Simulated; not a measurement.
Results of a calculation; reference values are marked as such.
Lr2+, 101 electrons, occupied as [Rn] 5f14 7s1 (the NIST ground configuration). Level of theory: Dirac Kohn-Sham, BP86, spin-unpolarised, spherical densities, point nucleus (a radial shooting solver on a logarithmic mesh with Libxc functionals).

Normalised radial functions P(r) = r R(r) (large component), r in bohr:

```
   r/bohr * 5d5/2, o 6s1/2 (the largest magnitude, 1.29, reaches the edge; | marks zero, & curves that meet)
 0.001986                             *  o
 0.002713                             *  o
 0.003706                             *  o
 0.005104                             *  o
 0.006973                             *  o
 0.009526                             *o
  0.01301                             o*
  0.01778                          o  |*
  0.02429                         o   |  *
  0.03318                        o    |    *
  0.04569                           o |       *
  0.06243                             |  o       *
  0.08528                             |      o    *
   0.1165                             |   o *
   0.1592                       *o    |
   0.2175             *      o        |
   0.2971                 *           o
   0.4091                             |        *  o
   0.5589                             |      o                   *
   0.7635                o            |                          *
    1.043      o                      |              *
    1.425           o                 |    *
    1.947                     o       |*
     2.66                           o *
    3.663                             &
    5.004                             &
    6.836                             &
    9.339                             &
```

5d5/2: eigenvalue -166.74 eV, 2 radial nodes at r = 0.137, 0.363 bohr, <r> = 0.715 bohr, 90 % of the charge inside 1.04 bohr. 6s1/2: eigenvalue -87.161 eV, 5 radial nodes at r = 0.0123, 0.0523, 0.135, 0.295, 0.626 bohr, <r> = 1.17 bohr, 90 % of the charge inside 1.67 bohr.

The run behind this took 0.32 s of wall time on one thread (processor not recorded).
